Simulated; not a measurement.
Values are calculated unless marked as measured or tabulated.
Species: the fermium ion Fm+. Configuration: [Rn] 5f11 6d1 7s1 (not the ground configuration). Code: a radial shooting solver on a logarithmic mesh with Libxc functionals. Model: scalar-relativistic Kohn-Sham, SCAN, spin-unpolarised, spherical densities, finite nucleus; meta-GGA in the generalised Kohn-Sham scheme; Fermi nuclear charge, rms radius 5.89 fm (estimated from 0.836 A^(1/3) + 0.57 fm).

Radial electron density D(r) = 4 pi r^2 rho(r):

r (bohr)   D(r) (e/bohr)
0.000689           22.06
0.0009413          32.29
0.001296           46.70
0.001771           65.06
0.002439           87.98
0.003358           112.9
0.004588           134.7
0.006319           147.8
0.008632           146.4
0.01189            134.4
0.01624            129.7
0.02236            152.5
0.0308             191.8
0.04208            197.9
0.05794            165.4
0.07916            170.7
0.109              197.1
0.1501             147.7
0.2051             131.7
0.2824             142.1
0.3859             77.39
0.5314             52.02
0.7318             44.36
0.9997             25.32
1.377              13.89
1.881              5.998
2.59               1.848
3.539             0.6372
4.873             0.1746
6.711            0.01978
9.168          0.0007196

D(r) has 5 maxima, at r = 0.00718, 0.0373, 0.106, 0.257, 0.558 bohr, and minima at 0.0151, 0.0659, 0.183, 0.540 bohr, inside which lie 1.82, 10.69, 30.15, 64.36 electrons.

The calculation behind this needed 0.13 s of wall time on one thread (processor not recorded).
